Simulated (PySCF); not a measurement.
Isomers of C8H8O3Ru (singlet state), from PySCF, PBE0-D3(BJ)/def2-SVP geometry optimisation, gas phase, def2 core potentials past Kr. One conformer each, no zero-point energy, no frequencies.

Question: Which is lower in electronic energy at this level?
A. RuCp(CO)2(OMe), `C[O][Ru+]1234(<-[C-]#[O+])(<-[C-]#[O+])<-[cH]5[cH]->1[cH]->2[cH-]->3[cH]->45`: A = 1062, B = 747.8, C = 718.6 MHz, dipole 3.55 D
B. Ru(C5H4Me)(CO)2(OH), `C[c-]12->[Ru+]345([OH])(<-[C-]#[O+])(<-[C-]#[O+])<-[cH]([cH]->3[cH]->41)[cH]->52`: A = 1096, B = 795.9, C = 635.6 MHz, dipole 3.32 D

Answer: B. That is Ru(C5H4Me)(CO)2(OH), `C[c-]12->[Ru+]345([OH])(<-[C-]#[O+])(<-[C-]#[O+])<-[cH]([cH]->3[cH]->41)[cH]->52`, 12.2 kcal/mol below the other.

```
                                                                          SMILES  mapped SMILES      E (Eh)  relative (kcal/mol)  relative (kJ/mol)  dipole (D)
C[c-]12->[Ru+]345([OH])(<-[C-]#[O+])(<-[C-]#[O+])<-[cH]([cH]->3[cH]->41)[cH]->52              –  -629.31873                  0.0                0.0        3.32
    C[O][Ru+]1234(<-[C-]#[O+])(<-[C-]#[O+])<-[cH]5[cH]->1[cH]->2[cH-]->3[cH]->45              –  -629.29936                 12.2               50.9        3.55
```

Run times: of two timed runs behind this (PBE0-D3(BJ)/def2-SVP geometry optimisation; inputs of 20 atoms), the shorter took 10 min of wall time and the longer 19 min, on one thread of AMD EPYC or Arm Neoverse V2. The hosts were shared with other jobs, which can slow a run.
